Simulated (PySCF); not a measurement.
A PySCF script (with the pyscf-properties extension) for the NMR shieldings of SMILES C/C(=C\C#N)[N](C)[GeH3], C5H10GeN2, on a GFN2-xTB geometry:

```python
import basis_set_exchange as bse
import numpy as np
from pyscf import gto, dft
from pyscf.prop import nmr

atoms = """
C     1.575640    0.891531    0.553623
C     0.580191   -0.110573    0.053905
C     0.987134   -1.352670   -0.305524
C     2.312873   -1.774024   -0.237473
N     3.402704   -2.142313   -0.188908
N    -0.736792    0.253326   -0.030890
C    -1.115347    1.595497    0.368102
Ge   -2.023005   -0.930020   -0.641750
H     1.333965    1.207862    1.567718
H     2.569179    0.451178    0.555300
H     1.588546    1.775824   -0.082578
H     0.282333   -2.093437   -0.670194
H    -0.618178    2.352048   -0.243573
H    -2.191070    1.709164    0.240270
H    -0.875508    1.784666    1.416966
H    -1.709489   -1.339583   -2.048565
H    -2.078380   -2.126841    0.258079
H    -3.293555   -0.145317   -0.576164
"""
names = dict.fromkeys(["C", "N", "Ge", "H"], "pcSseg-1")
basis = {el: gto.basis.parse(bse.get_basis(n, elements=[el], fmt="nwchem")) for el, n in names.items()}
mol = gto.M(atom=atoms, basis=basis, charge=0, verbose=0)
mf = dft.RKS(mol, xc="PBE0")
mf.grids.level = 2
mf.grids.alignment = dft.numint.BLKSIZE   # the property module wants whole blocks of grid points
mf.conv_tol = 1e-9
mf.kernel()

calc = nmr.RKS(mf)   # GIAO
C = mf.mo_coeff
Co = C[:, mf.mo_occ > 0]
resp = mf.gen_response(singlet=True, hermi=2)
def vind(x):   # induced exchange potential for any number of trial vectors
    d = np.einsum("pi,xij,qj->xpq", C, 2 * x.reshape(-1, C.shape[1], Co.shape[1]), Co, optimize=True)
    return np.einsum("xpq,pi,qj->xij", resp(d - d.transpose(0, 2, 1)), C, Co, optimize=True).ravel()
mo1, _ = nmr.rhf.solve_mo1(calc, with_cphf=vind)
sigma = calc.kernel(mo1)
for i, s in enumerate(sigma):   # ppm
    print("%2d %-2s %9.2f" % (i, mol.atom_pure_symbol(i), np.trace(s) / 3))
```

Q: What does it print?

A: 
```
 0 C     166.86
 1 C      14.35
 2 C     114.46
 3 C      62.75
 4 N     -45.27
 5 N     181.94
 6 C     146.21
 7 Ge   1456.79
 8 H      29.74
 9 H      28.56
10 H      29.74
11 H      28.04
12 H      28.51
13 H      28.89
14 H      28.51
15 H      26.97
16 H      26.97
17 H      27.48
```

These numbers come from an equivalent density-fitted implementation of the same equations, which agrees with the script to about 0.01 ppm for H and up to a few tenths of a ppm for heavy atoms, so last digits may differ.

Relativistic effects, spin–orbit coupling among them, are left out; they matter for Ge and for the light atoms bonded to it.

Size and cost of the density-fitted run: 210 basis functions, 2.4 min wall time on 1 thread of an Intel Xeon, shared host; peak memory 0.91 GiB.
